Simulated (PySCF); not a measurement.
The aim was a calculation of F4Se, triplet, at a GFN2-xTB geometry (a higher spin typed on purpose: for a closed-shell molecule this is an excited state) with PySCF with M06L/6-31G*.

PySCF was given this input:
```python
from pyscf import gto, scf, dft

mol = gto.M(
    atom='''
Se
F  1 1.885258
F  1 1.885258 2 90.000000
F  1 1.885258 3 90.000000 2 -180.000000
F  1 1.885258 2 90.000000 3 180.000000
''',
    basis='6-31g*',
    spin=2,
    verbose=3,
)

mf = dft.UKS(mol)
mf.xc = 'm066l'
mf.kernel()
```

Output, abridged:

```
Traceback (most recent call last):
  File "input.py", line 18, in <module>
  File "<string>", line 2, in kernel
  File "site-packages/pyscf/scf/hf.py", line 2089, in scf
  File "site-packages/pyscf/dft/uks.py", line 184, in dump_flags
  File "site-packages/pyscf/dft/rks.py", line 371, in dump_flags
  File "site-packages/pyscf/dft/rks.py", line 403, in do_nlc
  File "site-packages/pyscf/dft/libxc.py", line 364, in is_nlc
  File "site-packages/pyscf/dft/libxc.py", line 1435, in _get_xc
  File "site-packages/pyscf/dft/libxc.py", line 1426, in _get_system_xc
  File "site-packages/pyscf/dft/libxc.py", line 1279, in __init__
  File "site-packages/pyscf/dft/libxc.py", line 686, in parse_xc
  File "site-packages/pyscf/dft/libxc.py", line 637, in parse_token
KeyError: "LibXCFunctional: name 'M066L' not found."
```

Question: Why isn't this the intended calculation, and what should change?

Answer: The functional is misspelt as m066l. The run stops with an error: `KeyError: "LibXCFunctional: name 'M066L' not found."`. Mend: type m06l.
```diff
 mf = dft.UKS(mol)
-mf.xc = 'm066l'
+mf.xc = 'm06l'
 mf.kernel()
```
The mended run converges to -2800.34893 Eh.
